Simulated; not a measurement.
Reaction (alkene loss): `CC[O][AlH][I]` → `[OH][AlH][I]` + ethylene

Program: an electronic-structure code. Geometries: PBE0-D4/def2-TZVP. ΔE: electronic, gas phase. CCSD(T)/CBS is the MP2 limit (def2-TZVPP, def2-QZVPP) plus CCSD(T) − MP2 in def2-TZVPP, frozen cores. This one scheme is used for every species. DFT in def2-TZVPP. Elements past krypton have def2 core potentials. For I outer-core shells are correlated without core-valence functions, which leaves a few kJ/mol of doubt a bond. Each species was taken in one conformer, which may not be the lowest.

```
             level  ΔE (kcal/mol)
            r2SCAN           17.2
CCSD(T)/def2-TZVPP           15.1
    MP2/def2-QZVPP           16.2
      HF/CBS(def2)           11.4
```

(1) What does CCSD(T)/CBS give? (An estimate is asked.)

Largest T1 diagnostic among the species: 0.011.

Results:

(1) The program gave: +14.8 kcal/mol. The listed levels differ from it by 2.4, 0.3, 1.4, -3.4 kcal/mol.

The D4 term adds +3.3 kcal/mol with B3LYP and +1.9 kcal/mol with PBE0; it sums over pairs of atoms, weighted by their polarisabilities, and B3LYP, whose exchange is more repulsive, gets the larger term. In def2-TZVPP, CCSD(T) changes the Hartree–Fock value by +3.6 kcal/mol (the triples alone add +0.1 kcal/mol) and MP2 changes it by +4.9 kcal/mol.

B3LYP here is the variant with VWN-RPA as its local correlation; programs differ in this.

CCSD(T)/CBS has its own doubt, a few kJ/mol and more with outer-core shells, so smaller differences from it don't rank the levels.

Wall-clock times of runs on species here (5 to 11 atoms): PBE0-D4/def2-TZVPP single point (3 runs), 0.5 to 4.5 s each on 2 to 4 threads; PBE0-D4/def2-TZVP vibrational analysis (2 runs), 12 to 38 s each on 2 threads. They ran on various AMD EPYC, Arm Neoverse and Intel Xeon processors. The hosts were shared, so the times are rough. The program was a development build.
